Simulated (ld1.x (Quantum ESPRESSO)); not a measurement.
# Building the PAW potential for Th (PBE, scalar-relativistic).

ld1.x (Quantum ESPRESSO) 7.5 input, shortened:

```
&input
   title='Th', zed=90., rel=1, dft='PBE', iswitch=3,
   config='[Rn] 5f0 6d2 7s0 7p0'
 /
 &inputp
   pseudotype=3, lpaw=.true., tm=.true., lloc=-1, rcloc=1.20,
   nlcc=.true., new_core_ps=.true., rcore=0.90,
   which_augfun='BESSEL', rmatch_augfun=1.05
 /
8
6S  1  0   2.00   0.00  2.55  2.70  0.0
7S  2  0   0.00   0.00  2.55  2.70  0.0
6P  2  1   6.00   0.00  2.75  3.55  0.0
7P  3  1   0.00   0.00  2.75  3.55  0.0
6D  3  2   2.00   0.00  2.70  3.65  0.0
6D  3  2   0.00  -0.10  2.70  3.65  0.0
5F  4  3   0.00   0.00  1.15  1.50  0.0
5F  4  3   0.00  -0.65  1.15  1.50  0.0
 &test
   configts(1)='5f0 6s2 6p6 6d2 7s0 7p0'
 /
```

What the tests gave:

| Quantity | Value |
| --- | --- |
| Ghost test | ghost states, extra bound levels that the all-electron valence spectrum of the same l lacks: s at -116.1 eV, p at -88.6 eV (d not tested); a true bound ghost makes a file unfit for plane-wave use (spherical-Bessel basis up to 400 Ry, 20 bohr box) |
| Configuration tests | test run stopped at test 3 of 7 (negative rho) |
| Lowest eigenvalue of the overlap operator | -0.79 (d channel); it is negative, so in a basis up to 400 Ry S is not positive definite and the file is unfit for use |

Note: ghost states, extra bound levels that the all-electron valence spectrum of the same l lacks: s at -116.1 eV, p at -88.6 eV (d not tested). A true bound ghost makes a file unfit for plane-wave use. Its overlap operator is not positive definite in a basis up to 400 Ry (lowest eigenvalue d -0.79), so the file is unfit for use: the generalised eigenproblem breaks down once the basis is large enough, and its test numbers describe a broken file.

Generation and tests took about 3 s on one core of a shared server CPU.
